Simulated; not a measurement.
Species: Sg2+. Configuration: [Rn] 5f14 6d3 7s1.

Calculated with a radial shooting solver on a logarithmic mesh with Libxc functionals: Dirac Kohn-Sham, Slater X-alpha with alpha = 0.995, spin-unpolarised, spherical densities, finite nucleus; open shells are shared between the two j in proportion to 2j + 1; Fermi nuclear charge, rms radius 5.97 fm (estimated from 0.836 A^(1/3) + 0.57 fm).

Energy parts (eV):
total: -1115903.74
kinetic: 1505088.17
electron-nucleus: -3001761.10
Hartree: 405196.53
exchange: -24427.33

Orbitals (lengths in bohr, moments of r in powers of bohr; r(90%) holds 90 % of the orbital's charge):
[
 {"orbital": "1s1/2", "occ.": "2", "eigenvalue (eV)": "-165714.7", "<r^4>": "8.783e-08", "r(90%)": "0.0205", "<r>": "0.01087", "small-component weight": "1.79e-01"},
 {"orbital": "2s1/2", "occ.": "2", "eigenvalue (eV)": "-32907.79", "<r^4>": "0.00001091", "r(90%)": "0.0716", "<r>": "0.04460", "small-component weight": "4.37e-02"},
 {"orbital": "2p1/2", "occ.": "2", "eigenvalue (eV)": "-32016.42", "<r^4>": "5.844e-06", "r(90%)": "0.0609", "<r>": "0.03510", "small-component weight": "4.42e-02"},
 {"orbital": "2p3/2", "occ.": "4", "eigenvalue (eV)": "-23975.98", "<r^4>": "0.00001492", "r(90%)": "0.0773", "<r>": "0.04744", "small-component weight": "3.47e-02"},
 {"orbital": "3s1/2", "occ.": "2", "eigenvalue (eV)": "-8717.615", "<r^4>": "0.0003879", "r(90%)": "0.174", "<r>": "0.1172", "small-component weight": "1.53e-02"},
 {"orbital": "3p1/2", "occ.": "2", "eigenvalue (eV)": "-8281.988", "<r^4>": "0.0003163", "r(90%)": "0.166", "<r>": "0.1088", "small-component weight": "1.54e-02"},
 {"orbital": "3p3/2", "occ.": "4", "eigenvalue (eV)": "-6357.729", "<r^4>": "0.0006222", "r(90%)": "0.196", "<r>": "0.1308", "small-component weight": "1.25e-02"},
 {"orbital": "3d3/2", "occ.": "4", "eigenvalue (eV)": "-5663.423", "<r^4>": "0.0003779", "r(90%)": "0.174", "<r>": "0.1117", "small-component weight": "1.25e-02"},
 {"orbital": "3d5/2", "occ.": "6", "eigenvalue (eV)": "-5311.327", "<r^4>": "0.0004521", "r(90%)": "0.182", "<r>": "0.1179", "small-component weight": "1.18e-02"},
 {"orbital": "4s1/2", "occ.": "2", "eigenvalue (eV)": "-2432.842", "<r^4>": "0.007346", "r(90%)": "0.361", "<r>": "0.2516", "small-component weight": "5.89e-03"},
 {"orbital": "4p1/2", "occ.": "2", "eigenvalue (eV)": "-2222.072", "<r^4>": "0.007147", "r(90%)": "0.359", "<r>": "0.2473", "small-component weight": "5.81e-03"},
 {"orbital": "4p3/2", "occ.": "4", "eigenvalue (eV)": "-1683.585", "<r^4>": "0.01286", "r(90%)": "0.415", "<r>": "0.2881", "small-component weight": "4.72e-03"},
 {"orbital": "4d3/2", "occ.": "4", "eigenvalue (eV)": "-1349.979", "<r^4>": "0.01240", "r(90%)": "0.413", "<r>": "0.2799", "small-component weight": "4.50e-03"},
 {"orbital": "4d5/2", "occ.": "6", "eigenvalue (eV)": "-1257.673", "<r^4>": "0.01438", "r(90%)": "0.429", "<r>": "0.2912", "small-component weight": "4.26e-03"},
 {"orbital": "4f5/2", "occ.": "6", "eigenvalue (eV)": "-817.1701", "<r^4>": "0.01230", "r(90%)": "0.414", "<r>": "0.2711", "small-component weight": "3.92e-03"},
 {"orbital": "4f7/2", "occ.": "8", "eigenvalue (eV)": "-790.4522", "<r^4>": "0.01318", "r(90%)": "0.421", "<r>": "0.2764", "small-component weight": "3.82e-03"},
 {"orbital": "5s1/2", "occ.": "2", "eigenvalue (eV)": "-610.4003", "<r^4>": "0.1117", "r(90%)": "0.709", "<r>": "0.5031", "small-component weight": "2.15e-03"},
 {"orbital": "5p1/2", "occ.": "2", "eigenvalue (eV)": "-518.7334", "<r^4>": "0.1245", "r(90%)": "0.729", "<r>": "0.5137", "small-component weight": "2.05e-03"},
 {"orbital": "5p3/2", "occ.": "4", "eigenvalue (eV)": "-370.9893", "<r^4>": "0.2263", "r(90%)": "0.846", "<r>": "0.5968", "small-component weight": "1.61e-03"},
 {"orbital": "5d3/2", "occ.": "4", "eigenvalue (eV)": "-235.9416", "<r^4>": "0.3187", "r(90%)": "0.925", "<r>": "0.6395", "small-component weight": "1.38e-03"},
 {"orbital": "5d5/2", "occ.": "6", "eigenvalue (eV)": "-214.2884", "<r^4>": "0.3757", "r(90%)": "0.963", "<r>": "0.6662", "small-component weight": "1.29e-03"},
 {"orbital": "6s1/2", "occ.": "2", "eigenvalue (eV)": "-115.7380", "<r^4>": "2.285", "r(90%)": "1.51", "<r>": "1.067", "small-component weight": "5.76e-04"},
 {"orbital": "6p1/2", "occ.": "2", "eigenvalue (eV)": "-85.3648", "<r^4>": "3.269", "r(90%)": "1.65", "<r>": "1.156", "small-component weight": "4.89e-04"},
 {"orbital": "5f5/2", "occ.": "6", "eigenvalue (eV)": "-59.1326", "<r^4>": "1.155", "r(90%)": "1.27", "<r>": "0.8256", "small-component weight": "8.44e-04"},
 {"orbital": "6p3/2", "occ.": "4", "eigenvalue (eV)": "-58.5051", "<r^4>": "7.043", "r(90%)": "2.00", "<r>": "1.397", "small-component weight": "3.35e-04"},
 {"orbital": "5f7/2", "occ.": "8", "eigenvalue (eV)": "-55.1565", "<r^4>": "1.295", "r(90%)": "1.30", "<r>": "0.8471", "small-component weight": "8.07e-04"},
 {"orbital": "6d3/2", "occ.": "1.2", "eigenvalue (eV)": "-24.9860", "<r^4>": "26.00", "r(90%)": "2.79", "<r>": "1.874", "small-component weight": "1.79e-04"},
 {"orbital": "7s1/2", "occ.": "1", "eigenvalue (eV)": "-24.0834", "<r^4>": "74.20", "r(90%)": "3.62", "<r>": "2.545", "small-component weight": "1.03e-04"},
 {"orbital": "6d5/2", "occ.": "1.8", "eigenvalue (eV)": "-22.9302", "<r^4>": "32.46", "r(90%)": "2.95", "<r>": "1.982", "small-component weight": "1.59e-04"}
]

The highest occupied level is 6d5/2 at -22.930 eV. The electron density at the nucleus is 2.056e+07 e/bohr^3. The density falls to 0.001 e/bohr^3 at r = 3.92 bohr. Summed over all electrons, <r^2> = 56.77 bohr^2, which gives a Langevin (diamagnetic) susceptibility term of -45 x 10^-6 cm^3/mol. For comparison, the ionisation energy in NIST's Atomic Spectra Database is 25.8 eV (semi-empirical). In exact Kohn-Sham theory the highest level is minus the ionisation energy, but local and semilocal functionals leave it too shallow, through self-interaction and a potential that decays too fast; potentials with the right tail come closer.

Beside tabulated values, note that spin-unpolarised runs miss the spin-polarisation part of the exchange energy of open shells.

Timing: the run behind this needed 0.18 s of wall time on one thread (processor not recorded).
